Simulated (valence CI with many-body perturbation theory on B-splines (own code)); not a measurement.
# Level structure of Mc10+

Level of theory: valence CI with perturbative core correlation (CI+MBPT): five valence electrons over a frozen Dirac-Fock core [Rn] 5f14, radial functions for each j: 7 s, 7 p, 8 d, 6 f, 4 g, 1 h, with the one-electron correlation potential Σ1 (screened to all orders), the two-electron term Σ2, the three-electron term Σ3, Breit, model QED; selected single and double excitations, second order for the rest, scaled by the run's own slope (own B-spline code, finite nucleus).

No measured levels were compared; by estimate terms of the open shell hold to 2 to 4 % of their energy, and close levels can change places. Among the levels kept, up to 550 cm⁻¹ of a level comes from second order outside the variational space, and about a tenth of that is noise between levels of different J, which matters for small intervals. Only levels of the ground parity were solved; by the run's estimate the other parity begins above the list, which can be wrong where configurations are misplaced. The start configuration was taken from a lighter ion of the sequence.

Levels 1 to 33 of 33, with energies above the lowest level, (6d3/2^4 6d5/2) J=5/2. "Leading %" is the weight of the configuration and term that name the level; weights of strongly mixed levels are sums over their largest components and can fall short, so below about 35 % the name and the second component can differ from the true leading terms, or belong to a minority configuration. In the jj column 3d3/2^4 stands for four electrons in 3d with j = 3/2. Lifetimes count E1, E2, E3, M1 and M2 decay at the calculated energies, and are blank where another channel may lead or the interval is too uncertain; long ones can be off by a factor of two.

```
No.  Configuration  Term     J  E (cm⁻¹)  Leading %  Second component  Lifetime               Leading jj
  1            6d⁵    ⁴P   5/2       0.0         27       21 % 6d⁵ ²D               6d3/2^4 6d5/2 (92 %)
  2            6d⁵    ⁶S   5/2     37163         38       22 % 6d⁵ ²F    525 μs   6d3/2^3 6d5/2^2 (87 %)
  3            6d⁵    ⁴G   7/2     50273         34       22 % 6d⁵ ⁴D    918 μs   6d3/2^3 6d5/2^2 (98 %)
  4            6d⁵    ⁴D   3/2     51399         41       29 % 6d⁵ ⁴P    391 μs   6d3/2^3 6d5/2^2 (96 %)
  5            6d⁵    ²H  11/2     53989         40       36 % 6d⁵ ⁴G             6d3/2^3 6d5/2^2 (97 %)
  6            6d⁵    ⁴G   9/2     57522         32       28 % 6d⁵ ²G    114 ms   6d3/2^3 6d5/2^2 (94 %)
  7            6d⁵    ⁴D   5/2     59276         31       28 % 6d⁵ ²D   5.80 ms   6d3/2^3 6d5/2^2 (90 %)
  8            6d⁵    ⁴P   1/2     60993         43       26 % 6d⁵ ²S   43.2 ms   6d3/2^3 6d5/2^2 (85 %)
  9            6d⁵    ²F   7/2     65560         39       32 % 6d⁵ ²G   17.7 ms   6d3/2^3 6d5/2^2 (95 %)
 10            6d⁵    ²D   3/2     79480         57       22 % 6d⁵ ⁴F   2.24 ms   6d3/2^3 6d5/2^2 (82 %)
 11            6d⁵    ²D   5/2     87326         29       29 % 6d⁵ ⁶S    205 μs   6d3/2^2 6d5/2^3 (86 %)
 12            6d⁵    ⁴D   7/2     95560         52       38 % 6d⁵ ⁴G    396 μs   6d3/2^2 6d5/2^3 (97 %)
 13            6d⁵    ²I  11/2     98527         51       47 % 6d⁵ ⁴G    570 μs   6d3/2^2 6d5/2^3 (97 %)
 14            6d⁵    ⁴G   9/2     99365         57       36 % 6d⁵ ²G    587 μs   6d3/2^2 6d5/2^3 (94 %)
 15            6d⁵    ⁴D   1/2    100510         74       15 % 6d⁵ ²S    324 μs   6d3/2^2 6d5/2^3 (94 %)
 16            6d⁵    ⁴P   3/2    104110         51       34 % 6d⁵ ⁴F    201 μs   6d3/2^2 6d5/2^3 (95 %)
 17            6d⁵    ²F   5/2    104860         42       28 % 6d⁵ ⁴D    387 μs   6d3/2^2 6d5/2^3 (94 %)
 18            6d⁵    ²I  13/2    105450         99                     2.63 ms   6d3/2^2 6d5/2^3 (99 %)
 19            6d⁵    ²H   9/2    113130         51       47 % 6d⁵ ⁴F    279 μs   6d3/2^2 6d5/2^3 (98 %)
 20            6d⁵    ²G   7/2    113180         57       36 % 6d⁵ ²F   1.05 ms   6d3/2^2 6d5/2^3 (96 %)
 21            6d⁵    ⁴F   5/2    114840         64       23 % 6d⁵ ²D    291 μs   6d3/2^2 6d5/2^3 (96 %)
 22            6d⁵    ²D   3/2    116940         86        7 % 6d⁵ ⁴D    651 μs   6d3/2^2 6d5/2^3 (82 %)
 23            6d⁵    ⁴P   1/2    120810         41       32 % 6d⁵ ²P    306 μs   6d3/2^2 6d5/2^3 (77 %)
 24            6d⁵    ²G   7/2    122320         44       33 % 6d⁵ ²F    511 μs   6d3/2^2 6d5/2^3 (92 %)
 25          6d⁴7s    ⁴P   1/2    124390         44     29 % 6d⁴7s ⁶D    170 μs        6d3/2^4 7s (83 %)
 26            6d⁵    ²G   9/2    131270         75       12 % 6d⁵ ²H    828 μs   6d3/2^2 6d5/2^3 (94 %)
 27            6d⁵    ²P   3/2    143760         70       25 % 6d⁵ ²D    624 μs   6d3/2^2 6d5/2^3 (92 %)
 28            6d⁵    ²D   5/2    144710         35       22 % 6d⁵ ⁴P    177 μs     6d3/2 6d5/2^4 (51 %)
 29            6d⁵    ²D   5/2    149830         38       31 % 6d⁵ ²F    174 μs     6d3/2 6d5/2^4 (49 %)
 30            6d⁵    ²F   7/2    156010         30       27 % 6d⁵ ⁴F    172 μs     6d3/2 6d5/2^4 (96 %)
 31            6d⁵    ²D   3/2    157580         27       26 % 6d⁵ ⁴D    142 μs     6d3/2 6d5/2^4 (85 %)
 32            6d⁵    ²H  11/2    160220         56       26 % 6d⁵ ²I    208 μs     6d3/2 6d5/2^4 (97 %)
 33          6d⁴7s    ⁶D   3/2    160530         56     26 % 6d⁴7s ⁴P    139 μs  6d3/2^3 6d5/2 7s (85 %)
```

Where two levels of one J and parity lie close, their mixing, g and order are uncertain.

The ionisation energy to 6d⁴ ³P0 of the next ion comes out as 157.99 eV. All 33 levels together are meant to be complete up to 163820 cm⁻¹.

Cost: the calculation behind this took 7.5 min of wall time on one thread of Arm Neoverse N1. The host was shared with other jobs, which can slow a run.
